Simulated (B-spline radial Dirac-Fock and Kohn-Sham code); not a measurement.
# Sg⁹⁶⁺: scattering cross sections and density moments

System: the Sg⁹⁶⁺ ion, [He] 2s2 2p6 (predicted ground configuration).

The run's input, task.json:

```json
{"items": [{
  "Z": 106,
  "q": 96,
  "cfg": [[1, 0, 2], [2, 0, 2], [2, 1, 6]],
  "A": 269,
  "rrms": 5.9666,
  "do": ["scatter"],
  "s": [0.0, 0.05, 0.1, 0.15, 0.2, 0.25, 0.3, 0.35, 0.4, 0.45, 0.5, 0.6, 0.7, 0.8, 0.9, 1.0, 1.1, 1.2, 1.4, 1.6, 1.8, 2.0, 2.5, 3.0, 3.5, 4.0, 5.0, 6.0],
  "pz": [0, 0.1, 0.2, 0.3, 0.4, 0.5, 0.6, 0.8, 1.0, 1.2, 1.4, 1.6, 1.8, 2.0, 2.5, 3.0, 4.0, 5.0, 7.0, 10.0, 15.0, 20.0, 30.0, 40.0, 60.0, 100.0],
  "hv_scatter": [1000, 8047.8, 17479.3, 30000, 50000, 200000, 500000, 1000000]
}]}
```

Run with: `python xray_run.py task.json out`

The computed values come from a radial finite-basis atomic code: Dirac-Fock orbitals of the configuration average with a finite nucleus.

| Quantity | Value |
| --- | --- |
| Sum of ⟨r⟩ | 0.3661 bohr |
| Sum of ⟨r²⟩ | 0.01882 bohr² |
| Sum of ⟨1/r⟩ | 608.04 per bohr |
| Langevin diamagnetic susceptibility | -0.0149 × 10⁻⁶ cm³/mol |
| Lamb shielding (α²/3)Σ⟨1/r⟩ | 10790 ppm |

Coherent scattering is the Thomson cross section weighted by f₀², without anomalous dispersion; incoherent scattering is Klein-Nishina weighted by S. The Lamb formula is the non-relativistic shielding expression. Electron correlation is left out. A dash stands where the photon energy is too low for the impulse approximation behind that column.

```
hν (keV)  coherent (b)  incoherent (b)  incoherent per electron (b)
       1         66.52               –                            –
  8.0478         66.14               –                            –
 17.4793         64.73               –                            –
      30         61.48               –                            –
      50         54.01               –                            –
     200         14.09               –                            –
     500         3.418           2.310                        0.231
    1000         1.009           1.911                        0.191
```

Incoherent scattering overtakes coherent scattering between 500 and 1000 keV.
